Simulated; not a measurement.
All-electron atom: Lu3+ in [Kr] 4d10 4f14 5p6 6s2 (not the ground configuration).

All-electron calculation, scalar-relativistic Kohn-Sham, BLYP, spin-polarised, spherical densities, finite nucleus; Fermi nuclear charge, rms radius 5.37 fm. Program: a radial shooting solver on a logarithmic mesh with Libxc functionals.

Energy parts (eV):
total: -396087.56
kinetic: 432676.44
electron-nucleus: -973175.54
Hartree: 152562.54
exchange-correlation: -8151.00

Orbitals (lengths in bohr, moments of r in powers of bohr; r(max) is where P^2 peaks):
| orbital | occ. | eigenvalue (eV) | r(max) | <r^2> |
|---|---|---|---|---|
| 1s | 2 | -63275.70 | 0.01214 | 0.0005122 |
| 2s | 2 | -10806.75 | 0.06931 | 0.007919 |
| 2p | 6 | -9514.543 | 0.05659 | 0.006493 |
| 3s | 2 | -2480.588 | 0.1957 | 0.05168 |
| 3p | 6 | -2092.670 | 0.1931 | 0.05225 |
| 3d | 10 | -1626.416 | 0.1573 | 0.04342 |
| 4s | 2 | -527.0149 | 0.4462 | 0.2583 |
| 4p | 6 | -399.7870 | 0.4672 | 0.2939 |
| 4d | 10 | -233.6533 | 0.4810 | 0.3483 |
| 4f | 14 | -50.8581 | 0.4686 | 0.6142 |
| 5p | 6 | -69.5039 | 1.166 | 1.954 |
| 6s | 2 | -29.1482 | 2.462 | 7.927 |

The highest occupied level is 6s at -29.148 eV. The electron density at the nucleus is 1.176e+06 e/bohr^3 (large components only).

The run behind this needed 0.34 s (wall time) on one thread (processor not recorded).
